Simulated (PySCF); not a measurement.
Si(H)2(Cl)(NMe2) (C2H8ClNSi), SMILES CN(C)[SiH2]Cl. Atoms are numbered in the order given.

```xyz
13

Si    -0.4195     0.8661     0.0000
Cl    -1.9489    -0.5521     0.0000
N      1.1503     0.1745     0.0000
C      1.7312    -0.3584    -1.2187
C      1.7312    -0.3584     1.2187
H     -0.5921     1.6627     1.2396
H     -0.5921     1.6627    -1.2396
H      1.2794     0.1202    -2.1013
H      1.5839    -1.4522    -1.3121
H      2.8179    -0.1604    -1.2488
H      1.5839    -1.4522     1.3121
H      1.2794     0.1202     2.1013
H      2.8179    -0.1604     1.2488
```

Geometry optimised at ωB97X-D3(BJ)/def2-SVP. Other conformers were not sampled.

Method: PySCF with ωB97X/def2-TZVP.

ESP charges are fitted to the potential on shells at 1.4 to 2.0 van der Waals radii. Atomic charges (e):

| atom | Mulliken | meta-Löwdin | ESP fit | Löwdin | IAO |
|---|---|---|---|---|---|
| Si1 | 0.38 | 0.80 | 0.14 | (withheld) | 0.96 |
| Cl2 | -0.27 | -0.35 | -0.17 | 0.16 | -0.37 |
| N3 | -0.22 | -0.43 | 0.10 | -0.04 | -0.52 |
| C4 | -0.28 | -0.22 | -0.56 | (withheld) | -0.29 |
| C5 | -0.28 | -0.22 | -0.56 | (withheld) | -0.29 |
| H6 | -0.03 | -0.11 | -0.01 | -0.04 | -0.14 |
| H7 | -0.03 | -0.11 | -0.01 | -0.04 | -0.14 |
| H8 | 0.13 | 0.11 | 0.18 | (withheld) | 0.14 |
| H9 | 0.12 | 0.10 | 0.18 | (withheld) | 0.12 |
| H10 | 0.12 | 0.11 | 0.17 | (withheld) | 0.13 |
| H11 | 0.12 | 0.10 | 0.18 | (withheld) | 0.12 |
| H12 | 0.13 | 0.11 | 0.18 | (withheld) | 0.14 |
| H13 | 0.12 | 0.11 | 0.17 | (withheld) | 0.13 |

Task: Fill in the missing entries. (An estimate is asked for; the answer gives what the named calculation found.)

Result: 
- Si1, Löwdin: -0.09
- C4, Löwdin: -0.33
- C5, Löwdin: -0.33
- H8, Löwdin: 0.12
- H9, Löwdin: 0.11
- H10, Löwdin: 0.11
- H11, Löwdin: 0.11
- H12, Löwdin: 0.12
- H13, Löwdin: 0.11

Task: Give the Mayer and Wiberg (Löwdin basis) orders of the bonds. (Estimate from the structure and the level; the computed values follow.)

Result: 
```json
[
 {"bond": "Si1–Cl2", "Mayer": "1.12", "Wiberg": "1.77"},
 {"bond": "Si1–N3", "Mayer": "1.20", "Wiberg": "1.37"},
 {"bond": "N3–C4", "Mayer": "0.95", "Wiberg": "1.33"},
 {"bond": "N3–C5", "Mayer": "0.95", "Wiberg": "1.33"},
 {"bond": "Si1–H6", "Mayer": "0.96", "Wiberg": "0.93"},
 {"bond": "Si1–H7", "Mayer": "0.96", "Wiberg": "0.93"},
 {"bond": "C4–H8", "Mayer": "0.97", "Wiberg": "0.91"},
 {"bond": "C4–H9", "Mayer": "0.97", "Wiberg": "0.92"},
 {"bond": "C4–H10", "Mayer": "0.97", "Wiberg": "0.92"},
 {"bond": "C5–H11", "Mayer": "0.97", "Wiberg": "0.92"},
 {"bond": "C5–H12", "Mayer": "0.97", "Wiberg": "0.91"},
 {"bond": "C5–H13", "Mayer": "0.97", "Wiberg": "0.92"}
]
```
